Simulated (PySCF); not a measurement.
Energy profile

The step: SiH₃F ([F][SiH3]) + CH₄O ([CH3][OH]) → CH₆OSi ([CH3][O][SiH3]) + HF; bonds formed: Si1–O7, F2–H6; bonds broken: Si1–F2, H6–O7 (atoms numbered as in the saddle structure below).

```tsv
atom	x (Å)	y (Å)	z (Å)
Si1	-0.3609	1.0811	-0.6683
F2	-1.3823	-0.3684	-1.5578
H3	0.5430	1.0240	-1.8397
H4	-1.5970	1.8855	-0.7362
H5	0.4787	1.8274	0.3383
H6	-0.9467	-0.8436	-0.4741
O7	-0.4292	-0.3821	0.3833
C8	0.7107	-0.9529	1.0137
H9	0.3694	-1.6970	1.7326
H10	1.3690	-1.4176	0.2764
H11	1.2452	-0.1563	1.5316
```

Electronic energies by CCSD(T) at an estimated basis limit (MP2 extrapolated from triple and quadruple zeta, plus CCSD(T) − MP2 in triple zeta), on PBE0-D4/def2-TZVP structures; CH₇FOSi, closed shell; no counterpoise correction. PySCF 2.14 with density fitting (its default auxiliary sets; JK sets also for MP2 and CCSD(T)); basis: def2-TZVPP and def2-QZVPP; cores frozen in the correlated methods. Extrapolation: Hartree–Fock as exp(−7.88 √X), correlation as X^−2.97.

(1) Give the profile in kJ/mol, counted from the separated reactants. (An estimate is asked for; the value comes from the calculation.)

The T1 diagnostic stays at or below 0.012.

Answers

(1) Computed:
```json
{"point": "separated: SiH₃F (linked as [F][SiH3]; Si1, F2, H3, H4, H5; singlet) + CH₄O (linked as [CH3][OH]; H6, O7, C8, H9, H10, H11; singlet)", "kJ/mol": "0.0"}
{"point": "start structure", "kJ/mol": "-16.3"}
{"point": "saddle", "kJ/mol": "98.8"}
{"point": "end structure", "kJ/mol": "0.8"}
{"point": "separated: CH₆OSi (linked as [CH3][O][SiH3]; Si1, H3, H4, H5, O7, C8, H9, H10, H11; singlet) + HF (F2, H6; singlet)", "kJ/mol": "38.6"}
```

The step is the kind of ligand exchange by which a precursor binds to a hydroxyl group, or is hydrolysed, in atomic layer deposition of oxides.

For scale, one of the runs: CCSD(T)/def2-TZVPP, 233 basis functions, launched by `OMP_NUM_THREADS=4 python run.py`. Hardware: 4 CPU threads of an Arm Neoverse V1, shared host. Wall time 16 min; peak host memory 4.5 GiB.
